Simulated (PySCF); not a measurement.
Species: Ag(edt)(NH3)2, C2H8AgN2S2 (doublet state).
Bonds: Ag1–S2, Ag1–S5, Ag1–N8, Ag1–N12, S2–C3, C3–C4, C4–S5. Hydrogens: H6 on C3; H7 on C4; H9, H10, H11 on N8; H13, H14, H15 on N12.

Level of theory: PySCF, PBE0-D3(BJ)/def2-SVP geometry optimisation, gas phase, def2 core potentials past Kr.

Q: How far are the bound atoms from Ag1?

A: 4 atoms: N8 2.367 Å, N12 2.388 Å, S5 2.556 Å, S2 2.557 Å. The nearest atom not counted as bound is H13, at 2.81 Å.

Q: List the angles at Ag1.

A: 
```json
{"angle": "S2–Ag1–N8", "degrees": "115.4", "distance of the outer atoms (Å)": "4.16"}
{"angle": "S5–Ag1–N8", "degrees": "114.6", "distance of the outer atoms (Å)": "4.14"}
{"angle": "N8–Ag1–N12", "degrees": "114.4", "distance of the outer atoms (Å)": "4.00"}
{"angle": "S5–Ag1–N12", "degrees": "112.6", "distance of the outer atoms (Å)": "4.11"}
{"angle": "S2–Ag1–N12", "degrees": "109.8", "distance of the outer atoms (Å)": "4.05"}
{"angle": "S2–Ag1–S5", "degrees": "87.2", "distance of the outer atoms (Å)": "3.53"}
```

Q: Describe the arrangement about Ag1 in numbers.

A: Angles from 87.2° to 115.4°; τ4 = (360° − α − β)/141° = 0.92 with α and β the two widest (0 for a square, 1 for a tetrahedron). The Ag–N distances aren't all alike: 2.367 to 2.388 Å.

Q: What are the other bond lengths?

A: S2–C3, C4–S5 1.686 Å; C3–C4 1.397 Å; C3–H6, C4–H7 1.098 Å; N8–H9 and 5 like bonds 1.018 Å.

Q: Give some angles away from the centre.

A: Ag1–S2–C3 97.3°, S2–C3–C4 129.1°.

Q: What are the rotational constants (commonest isotopes, rigid rotor)?

A: A = 1399, B = 853.3, C = 761.9 MHz: an asymmetric top.

Charge 0, doublet. ⟨S²⟩ = 0.757 (exact for a doublet: 0.75). PBE0-D3(BJ)/def2-SVP frequencies: not computed here.

On an Arm Neoverse V1 with one thread, no GPU (shared host), this took 7.1 min. This is the geometry optimisation.

Neither the SCF state along the optimisation nor the shape of the open-shell metal species was proved the lowest: other solutions of the same spin, or a structure of lower symmetry, can lie below.
